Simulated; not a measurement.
Born–Oppenheimer molecular dynamics of Cl2H5NSi (9 atoms, charge 0, multiplicity 1). It starts at the highest image of a converged band. Of that band: Neighbouring images differ by up to 1.5 eV, so the band resolves the path poorly. A vibrational analysis at the climbing image gives one clearly imaginary mode, 1490i cm⁻¹: a first-order saddle point.

All numbers below come from RKS B3LYP-D4/def2-SVP.

```
ensemble                      : NVE (velocity Verlet)
time step                     : 0.5 fs
steps asked                   : 200
starting velocities drawn for : 300 K
seed                          : 10312
```

Frames 2.5 fs apart, positions in Å, forces in eV/Å.

Velocities at 10.0 fs (Å/ps):

```
Si 1.57 4.27 0.47
H 13.79 8.25 18.56
Cl -0.69 -0.80 0.62
Cl -0.03 -1.57 -0.93
H -10.55 -3.63 2.17
H 15.58 -50.63 -6.04
N -2.57 0.82 0.35
H -16.44 12.39 -19.14
H 15.07 -13.49 -2.62
```

```xyz
9
Properties=species:S:1:pos:R:3:forces:R:3 time_fs=10.0 energy_less_start_eV=-0.023 T=325
Si -0.499 -0.499 -0.056 -1.97 1.26 -1.50
H 1.142 -0.996 0.395 0.63 -0.80 0.38
Cl -0.157 -1.714 -1.771 0.22 0.18 0.68
Cl -1.114 -1.278 1.792 0.36 0.11 -0.33
H -1.803 0.103 -0.583 0.21 -0.61 0.48
H 1.199 -0.150 0.439 0.70 -0.37 0.07
N 0.425 1.076 -0.026 0.21 0.27 0.41
H 0.104 1.829 0.585 -0.20 0.02 -0.21
H 0.778 1.451 -0.909 -0.18 -0.06 0.03
9
Properties=species:S:1:pos:R:3:forces:R:3 time_fs=12.5 energy_less_start_eV=-0.193 T=514
Si -0.497 -0.487 -0.056 -2.26 1.74 -1.51
H 1.196 -1.021 0.451 0.59 -2.42 0.28
Cl -0.159 -1.716 -1.769 0.34 0.26 0.90
Cl -1.113 -1.281 1.789 0.58 0.08 -0.42
H -1.822 0.075 -0.563 0.22 -0.55 0.42
H 1.262 -0.272 0.429 0.87 1.03 0.29
N 0.419 1.079 -0.024 0.08 0.10 0.11
H 0.058 1.859 0.530 -0.18 -0.13 -0.28
H 0.809 1.415 -0.912 -0.24 -0.10 0.20
9
Properties=species:S:1:pos:R:3:forces:R:3 time_fs=15.0 energy_less_start_eV=-0.574 T=933
Si -0.500 -0.471 -0.060 -1.76 1.36 -1.11
H 1.286 -1.161 0.522 0.59 0.27 -0.01
Cl -0.160 -1.717 -1.765 0.37 0.34 0.97
Cl -1.112 -1.285 1.786 0.69 0.07 -0.43
H -1.830 0.016 -0.519 -0.17 -0.20 0.15
H 1.373 -0.356 0.438 0.43 -1.11 0.43
N 0.413 1.082 -0.022 0.02 -0.60 0.23
H 0.000 1.881 0.459 -0.16 -0.15 -0.16
H 0.828 1.373 -0.905 -0.03 0.01 -0.07
9
Properties=species:S:1:pos:R:3:forces:R:3 time_fs=17.5 energy_less_start_eV=-0.858 T=1249
Si -0.507 -0.453 -0.066 -1.37 0.95 -0.72
H 1.411 -1.301 0.595 0.51 1.02 -0.18
Cl -0.160 -1.718 -1.760 0.44 0.43 1.04
Cl -1.110 -1.289 1.782 0.85 0.04 -0.42
H -1.848 -0.055 -0.467 -0.62 0.18 -0.16
H 1.512 -0.493 0.471 0.26 -1.51 0.47
N 0.408 1.082 -0.019 -0.09 -0.95 0.18
H -0.067 1.895 0.378 -0.10 -0.23 -0.09
H 0.844 1.331 -0.901 0.12 0.06 -0.12
9
Properties=species:S:1:pos:R:3:forces:R:3 time_fs=20.0 energy_less_start_eV=-1.096 T=1511
Si -0.517 -0.432 -0.074 -1.65 0.53 -0.52
H 1.564 -1.398 0.660 -0.06 -1.87 0.34
Cl -0.159 -1.718 -1.753 0.50 0.53 1.10
Cl -1.106 -1.292 1.777 1.00 0.03 -0.41
H -1.899 -0.117 -0.422 -0.41 0.36 -0.28
H 1.669 -0.702 0.528 0.57 1.62 -0.17
N 0.402 1.079 -0.016 -0.05 -0.85 -0.23
H -0.140 1.894 0.291 0.07 -0.34 -0.07
H 0.867 1.293 -0.902 0.03 0.01 0.24
9
Properties=species:S:1:pos:R:3:forces:R:3 time_fs=22.5 energy_less_start_eV=-1.275 T=1707
Si -0.530 -0.410 -0.082 -2.38 -0.17 -0.44
H 1.718 -1.576 0.740 0.09 -0.03 0.00
Cl -0.158 -1.717 -1.744 0.50 0.61 1.12
Cl -1.100 -1.296 1.771 1.09 0.07 -0.44
H -1.973 -0.158 -0.394 0.29 0.44 -0.26
H 1.856 -0.846 0.582 0.20 -0.04 0.10
N 0.396 1.072 -0.013 -0.05 -0.67 -0.38
H -0.208 1.874 0.201 0.21 -0.24 0.01
H 0.892 1.255 -0.891 0.06 0.04 0.29
9
Properties=species:S:1:pos:R:3:forces:R:3 time_fs=25.0 energy_less_start_eV=-1.288 T=1724
Si -0.549 -0.388 -0.092 -2.82 -0.93 -0.33
H 1.876 -1.766 0.821 0.39 1.58 -0.37
Cl -0.156 -1.715 -1.733 0.47 0.66 1.11
Cl -1.093 -1.299 1.765 1.12 0.12 -0.50
H -2.030 -0.173 -0.381 0.74 0.51 -0.24
H 2.056 -0.983 0.640 -0.24 -1.58 0.42
N 0.389 1.062 -0.012 -0.17 -0.49 -0.19
H -0.265 1.841 0.111 0.26 0.03 0.11
H 0.921 1.220 -0.864 0.26 0.11 0.01
9
Properties=species:S:1:pos:R:3:forces:R:3 time_fs=27.5 energy_less_start_eV=-1.409 T=1857
Si -0.574 -0.369 -0.102 -2.61 -1.60 -0.16
H 2.054 -1.879 0.884 -0.33 -1.12 0.27
Cl -0.153 -1.712 -1.720 0.42 0.66 1.08
Cl -1.083 -1.302 1.758 1.08 0.18 -0.60
H -2.046 -0.157 -0.382 0.61 0.57 -0.27
H 2.245 -1.196 0.718 0.38 1.14 -0.25
N 0.382 1.050 -0.011 -0.13 -0.14 -0.28
H -0.305 1.809 0.027 0.36 0.22 0.14
H 0.965 1.191 -0.835 0.22 0.09 0.08
9
Properties=species:S:1:pos:R:3:forces:R:3 time_fs=30.0 energy_less_start_eV=-1.526 T=1985
Si -0.604 -0.352 -0.113 -1.76 -2.04 0.06
H 2.215 -2.042 0.960 -0.22 -0.51 0.12
Cl -0.149 -1.708 -1.706 0.32 0.63 1.01
Cl -1.072 -1.305 1.750 0.96 0.23 -0.71
H -2.028 -0.108 -0.400 -0.03 0.60 -0.32
H 2.455 -1.359 0.786 0.22 0.54 -0.12
N 0.374 1.037 -0.012 0.05 0.28 -0.56
H -0.324 1.790 -0.048 0.49 0.28 0.15
H 1.021 1.167 -0.799 -0.03 -0.01 0.36
9
Properties=species:S:1:pos:R:3:forces:R:3 time_fs=32.5 energy_less_start_eV=-1.581 T=2049
Si -0.638 -0.341 -0.124 -0.88 -2.10 0.24
H 2.366 -2.233 1.042 0.63 1.61 -0.43
Cl -0.145 -1.703 -1.689 0.21 0.56 0.93
Cl -1.060 -1.307 1.741 0.78 0.29 -0.83
H -2.012 -0.023 -0.437 -0.59 0.55 -0.32
H 2.675 -1.493 0.847 -0.65 -1.58 0.42
N 0.367 1.026 -0.016 0.01 0.42 -0.47
H -0.315 1.787 -0.115 0.49 0.32 0.17
H 1.076 1.142 -0.744 0.01 -0.07 0.29
9
Properties=species:S:1:pos:R:3:forces:R:3 time_fs=35.0 energy_less_start_eV=-1.778 T=2264
Si -0.674 -0.333 -0.134 -0.74 -1.58 0.19
H 2.546 -2.348 1.103 -0.36 -0.64 0.17
Cl -0.141 -1.697 -1.671 0.09 0.47 0.83
Cl -1.045 -1.309 1.730 0.58 0.32 -0.93
H -2.026 0.094 -0.492 -0.30 0.24 -0.09
H 2.864 -1.702 0.929 0.33 0.66 -0.18
N 0.359 1.016 -0.021 -0.16 0.36 -0.27
H -0.277 1.804 -0.171 0.36 0.31 0.18
H 1.132 1.113 -0.673 0.21 -0.14 0.10
9
Properties=species:S:1:pos:R:3:forces:R:3 time_fs=37.5 energy_less_start_eV=-1.865 T=2360
Si -0.711 -0.329 -0.144 -0.89 -0.60 -0.02
H 2.707 -2.492 1.172 -0.54 -0.84 0.23
Cl -0.136 -1.690 -1.652 -0.03 0.34 0.69
Cl -1.030 -1.311 1.718 0.36 0.33 -0.95
H -2.057 0.223 -0.551 0.35 -0.29 0.24
H 3.072 -1.879 1.002 0.52 0.86 -0.24
N 0.351 1.008 -0.027 0.00 0.34 -0.40
H -0.217 1.838 -0.216 0.27 0.11 0.18
H 1.198 1.076 -0.593 -0.03 -0.24 0.27
```

Of the whole run (100 fs, mean temperature of the second half 1900 K): The conserved energy stayed within 0.2 meV per atom of its start (net change -0.06 meV per atom), so the integration is sound. The kinetic energy rose, since the run started high on the potential surface and went downhill. It ends in pieces (Cl2H3NSi + H2), so much of that is their flight and rotation, not heat. A run of 0.1 ps of so small a system gives no equilibrium averages. The orbitals stay closed-shell, which can raise the energy where a bond breaks towards radicals; this wasn't checked here.

Time of the run: 2.3 min on 2 threads of AMD EPYC 9R45 96-Core Processor (Zen 5), on a shared host, peak memory 0.21 GiB.
